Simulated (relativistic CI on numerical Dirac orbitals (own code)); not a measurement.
What each ingredient does to the levels of Fl41+

Base calculation: Dirac-Coulomb-Breit CI, KLI orbitals optimised for each configuration, a model potential for QED, unscaled Slater integrals.

Configurations in the expansion (outside the closed core [Kr] 4d10 4f14): 5s²5p⁶5d⁵, 5s²5p⁶5d⁴5f, 5s²5p⁵5d⁶, 5s²5p⁶5d³5f6s, 5s²5p⁶5d⁴6p, 5s²5p⁶5d³6s6p, 5s²5p⁶5d³6s², 5s²5p⁶5d²5f6s², 5s²5p⁶5d²6s²6p, 5p⁶5d⁷, 5p⁵5d⁸. Double excitations out of closed p, d and f shells are left out; levels of such configurations are missing from the list, as are those of other unlisted configurations, and high levels can miss mixing partners.

Variants: (1) valence Slater integrals scaled by 0.9; (2) only the first 3 configurations. Shifts of the energy above 5s²5p⁶5d⁵ ²D5/2, in cm⁻¹, for the lowest level and the first level of each name with at least 55 % of one term (blank where a level changes its place among those of its configuration and J or its character, or is not in the variant):

```tsv
Level	Base	Δ(1)	Δ(2)
5s²5p⁶5d⁵ ²D5/2	0	0	0
5s²5p⁶5d⁵ ²D3/2	444329	-8416	+257
5s²5p⁶5d⁵ ⁴G9/2	693571	+1213	-253
5s²5p⁶5d⁵ ⁴D1/2	704327	+307	-249
5s²5p⁶5d⁵ ²I13/2	707226	-177	-255
5s²5p⁶5d⁵ ²G7/2	737705	-3143	-255
5s²5p⁶5d⁵ ⁴F5/2	739953	-3282	+50
5s²5p⁶5d⁵ ²P3/2	826648	-11996	+98
5s²5p⁵5d⁶ ⁴H°13/2	2066003	+11670	-238
```

At this charge energies of transitions that change n are usually good to better than 1 %, and those within a shell (Δn = 0) to a few per cent.

Ionisation energy from the two ground configurations alone: base 1524.53 eV.

LS names give the leading component of a level, which can be under half, so a name can repeat, a term be missing and a line seem to break the LS rules.

Cost: 3 timed runs behind this needed 0.7 to 2.2 s of wall time each, on one thread of Arm Neoverse N1. The hosts were shared with other jobs.
